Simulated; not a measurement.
# Cost against result

The pair of AsH₃ (SMILES [AsH3], atoms 1–4) and OCS (SMILES O=C=S, atoms 5–7), both closed shells, in one local arrangement (a lower one may exist), relaxed at PBE0-D4/def2-TZVP:

```csv
atom,x (Å),y (Å),z (Å)
As1,0.3483,0.3735,-1.2908
H2,0.0296,-1.0606,-1.6843
H3,-1.1020,0.8008,-1.4558
H4,0.6865,0.7554,-2.7249
O5,1.0921,0.3156,2.7385
C6,0.1270,-0.2253,2.4205
S7,-1.1814,-0.9595,1.9965
```

Interaction energies are counterpoise-corrected; the time is that of the whole pair.

Computed with an electronic-structure code (basis: as named in each row); correlated methods freeze the cores. Filled d shells of the heavier atoms are correlated. The def2 sets are not built for correlating such inner shells, so the correlated values are less sure here. B3LYP uses VWN-RPA correlation. Extrapolation: Hartree–Fock as exp(−7.88 √X), correlation as X^−2.97.

Times are rough, for one single point on 4 threads of a shared host (Intel Xeon 6975P-C).

The estimate by CCSD(T) at an estimated basis limit (MP2 extrapolated from triple and quadruple zeta, plus CCSD(T) − MP2 in triple zeta) is -5.5 kJ/mol.

```
   method        basis  time (s)  interaction energy (kJ/mol)  method less estimate
       HF       STO-3G   under 1                          2.0                   7.5
   PBE-D4       STO-3G   under 1                         -3.7                   1.9
    SPW92     def2-SVP   under 1                         -7.1                  -1.6
   PBE-D4     def2-SVP   under 1                         -6.2                  -0.7
 B3LYP-D4        6-31G   under 1                         -6.3                  -0.8
  PBE0-D4     def2-SVP   under 1                         -6.1                  -0.6
   PBE-D4  def2-TZVPPD         1                         -6.4                  -0.9
revPBE-D4  def2-TZVPPD         1                         -5.6                  -0.1
  BLYP-D4  def2-TZVPPD         1                         -5.7                  -0.2
  wB97M-V     def2-SVP         2                         -5.3                   0.2
  CCSD(T)     def2-SVP         2                         -0.4                   5.2
  PBE0-D4  def2-TZVPPD         2                         -5.9                  -0.4
 B3LYP-D4  def2-TZVPPD         2                         -6.0                  -0.5
r2SCAN-D4  def2-TZVPPD         2                         -4.5                   1.0
 HSE06-D4  def2-TZVPPD         3                         -5.9                  -0.4
   B2PLYP  def2-TZVPPD         3                         -0.8                   4.8
   B97M-V  def2-TZVPPD         3                         -4.7                   0.8
  wB97X-V  def2-TZVPPD         3                         -5.1                   0.5
  wB97M-V  def2-TZVPPD         4                         -5.2                   0.4
      MP2  def2-QZVPPD         8                         -6.5                  -1.0
  CCSD(T)  def2-TZVPPD        37                         -3.9                   1.6
```

The T1 diagnostic stays at or below 0.020.
